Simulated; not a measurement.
Program: an electronic-structure code. Geometries: PBE0-D4/def2-TZVP. ΔE: electronic, gas phase. CCSD(T)/CBS adds triple-zeta CCSD(T) − MP2 to the extrapolated MP2 energy (def2 sets, frozen cores). This one scheme is used for every species. Functionals use def2-TZVPP. B3LYP here is the variant with VWN-RPA as its local correlation; programs differ in this. def2 core potentials past Kr. For Te outer-core shells are correlated without core-valence functions, which leaves a few kJ/mol of doubt a bond. One conformer a species, not always the lowest.

Consider the cleavage of the Si–Al bond: `C[Si](O)(F)[AlH][OH]` + H₂Te → `C[Si](O)(F)[TeH]` + `[OH][AlH2]`.

```json
{"level": "PBE-D4", "ΔE (kJ/mol)": "-68.3", "difference from CCSD(T)/CBS": "11.7"}
{"level": "r2SCAN-D4", "ΔE (kJ/mol)": "-78.8", "difference from CCSD(T)/CBS": "1.2"}
{"level": "PBE0-D4", "ΔE (kJ/mol)": "-72.9", "difference from CCSD(T)/CBS": "7.1"}
{"level": "B3LYP-D4", "ΔE (kJ/mol)": "-74.0", "difference from CCSD(T)/CBS": "6.0"}
{"level": "ωB97X-V", "ΔE (kJ/mol)": "-73.9", "difference from CCSD(T)/CBS": "6.1"}
{"level": "ωB97M-V", "ΔE (kJ/mol)": "-81.0", "difference from CCSD(T)/CBS": "-1.0"}
{"level": "B2PLYP", "ΔE (kJ/mol)": "-75.8", "difference from CCSD(T)/CBS": "4.2"}
{"level": "PBE", "ΔE (kJ/mol)": "-65.5", "difference from CCSD(T)/CBS": "14.5"}
{"level": "r2SCAN", "ΔE (kJ/mol)": "-78.5", "difference from CCSD(T)/CBS": "1.5"}
{"level": "PBE0", "ΔE (kJ/mol)": "-70.5", "difference from CCSD(T)/CBS": "9.5"}
{"level": "B3LYP", "ΔE (kJ/mol)": "-69.0", "difference from CCSD(T)/CBS": "11.0"}
{"level": "HF/def2-TZVPP", "ΔE (kJ/mol)": "-77.5", "difference from CCSD(T)/CBS": "2.5"}
{"level": "MP2/def2-TZVPP", "ΔE (kJ/mol)": "-88.4", "difference from CCSD(T)/CBS": "-8.4"}
{"level": "SCS-MP2/def2-TZVPP", "ΔE (kJ/mol)": "-82.2", "difference from CCSD(T)/CBS": "-2.2"}
{"level": "CCSD/def2-TZVPP", "ΔE (kJ/mol)": "-72.5", "difference from CCSD(T)/CBS": "7.5"}
{"level": "CCSD(T)/def2-TZVPP", "ΔE (kJ/mol)": "-73.3", "difference from CCSD(T)/CBS": "6.7"}
{"level": "HF/def2-QZVPP", "ΔE (kJ/mol)": "-77.8", "difference from CCSD(T)/CBS": "2.2"}
{"level": "MP2/def2-QZVPP", "ΔE (kJ/mol)": "-92.4", "difference from CCSD(T)/CBS": "-12.4"}
{"level": "SCS-MP2/def2-QZVPP", "ΔE (kJ/mol)": "-85.8", "difference from CCSD(T)/CBS": "-5.8"}
{"level": "HF/CBS(def2)", "ΔE (kJ/mol)": "-77.9", "difference from CCSD(T)/CBS": "2.1"}
{"level": "MP2/CBS(def2)", "ΔE (kJ/mol)": "-95.1", "difference from CCSD(T)/CBS": "-15.1"}
{"level": "CCSD/CBS(def2)", "ΔE (kJ/mol)": "-79.2", "difference from CCSD(T)/CBS": "0.8"}
{"level": "CCSD(T)/CBS", "ΔE (kJ/mol)": "-80.0", "difference from CCSD(T)/CBS": "0"}
```

Largest T1 diagnostic among the species: 0.013.

The D4 term adds −4.9 kJ/mol with B3LYP and −2.3 kJ/mol with PBE0; it sums over pairs of atoms, weighted by their polarisabilities, and B3LYP, whose exchange is more repulsive, gets the larger term. From PBE to PBE0 (25 % exact exchange), in def2-TZVPP and without D4, ΔE moves by −5.1 kJ/mol.

CCSD(T)/CBS has its own doubt, a few kJ/mol and more with outer-core shells, so smaller differences from it don't rank the levels.

Wall times of runs on species here (3 to 12 atoms): PBE-D4/def2-TZVPP single point (4 runs), 0.3 to 2.7 s each on 2 to 4 threads, plus one NVIDIA H100 GPU for one of the runs; PBE0-D4/def2-TZVPP single point (4 runs), 0.25 to 2.5 s each on 2 to 4 threads, plus one NVIDIA H100 GPU for one of the runs; r2SCAN-D4/def2-TZVPP single point (4 runs), 0.6 to 3.2 s each on 2 to 4 threads, plus one NVIDIA H100 GPU for one of the runs; CCSD(T)/def2-TZVPP single point (4 runs), 0.75 s to 3.1 min each on 2 to 4 threads, plus one NVIDIA H100 GPU for one of the runs; PBE0-D4/def2-TZVP vibrational analysis (2 runs), 1.5 to 22 s each on 2 threads; PBE0-D4/def2-TZVP relaxation (4 runs), 1.4 to 39 s each on 2 to 4 threads, plus one NVIDIA H100 GPU for one of the runs. They ran on AMD EPYC 7R13 or AMD EPYC 9R14 (where recorded). Some hosts and some GPUs were shared, and the program was a development build.
